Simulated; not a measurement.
Calculated with an electronic-structure code (gas phase, PBE0-D4/def2-TZVP geometries, no zero-point term in ΔE). CCSD(T)/CBS adds triple-zeta CCSD(T) − MP2 to the extrapolated MP2 energy (def2 sets, frozen cores). Functionals use def2-TZVPP. B3LYP here is the variant with VWN-RPA as its local correlation; programs differ in this. One conformer a species, not always the lowest.

Consider the formal exchange of groups at the Si–C bond: `C#CCC[SiH3]` + `CC=N` → `N=C[SiH3]` + `C#CCCC`.

Task: Is it downhill or uphill in electronic energy at CCSD(T)/CBS, and by how much? (Estimate.)

Result: The calculation gave: Uphill: ΔE = +25.1 kJ/mol.

Task: What do these levels give: PBE-D4, r2SCAN-D4, B3LYP-D4, ωB97X-V, ωB97M-V, B2PLYP, PBE0, B3LYP, MP2/def2-TZVPP, CCSD(T)/def2-TZVPP, MP2/def2-QZVPP, HF/CBS(def2)? (An estimate is asked.)

Result: The calculation gave: PBE-D4 29.1, r2SCAN-D4 30.0, B3LYP-D4 26.7, ωB97X-V 27.0, ωB97M-V 27.4, B2PLYP 25.8, PBE0 29.0, B3LYP 25.4, MP2/def2-TZVPP 27.6, CCSD(T)/def2-TZVPP 25.1, MP2/def2-QZVPP 27.6, HF/CBS(def2) 23.8 kJ/mol.

Largest T1 diagnostic among the species: 0.012.

Wall times of runs on species here (8 to 13 atoms): PBE-D4/def2-TZVPP single point (4 runs), 1.1 to 2.6 s each; CCSD(T)/def2-TZVPP single point (4 runs), 12 s to 2.9 min each. They ran on 2 to 4 threads of Arm Neoverse V1 or Arm Neoverse V2 (where recorded). Some hosts were shared, so the times are rough. The program was a development build.
